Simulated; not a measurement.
A structure relaxed at B3LYP-D4/def2-SVP, charge 0, singlet:

```xyz
13

In    0.167    2.057    0.558
Se    0.912   -0.260   -0.764
C    -0.863   -0.656   -1.503
C     0.818   -1.371    0.853
H    -1.619   -0.460   -0.732
H    -0.882   -1.700   -1.840
H    -1.004    0.023   -2.355
H    -0.123   -1.156    1.374
H     0.895   -2.428    0.567
H     1.671   -1.075    1.478
Cl   -0.147    3.594   -1.209
Cl    2.000    2.268    2.042
Cl   -1.826    1.166    1.533
```

Q: Give its formula, name or SMILES.

A: In(SeMe2)Cl3 (C2H6Cl3InSe).

Q: Summarise the bond lengths by kind (pairs closer than 1.2 times the sum of covalent radii, bridged metal pairs left out).

A: 3 × Cl–In 2.36 to 2.39 Å; 2 × C–Se 1.96 Å; 1 × In–Se 2.77 Å; 6 × C–H 1.10 Å.

In the def2 sets In takes a core potential; there is no spin–orbit coupling.

Time and hardware: the B3LYP-D4/def2-SVP relaxation behind this (13 atoms in its input) took 40 s of wall time on 2 threads of AMD EPYC 7R13. The host was shared, and the program was a development build.
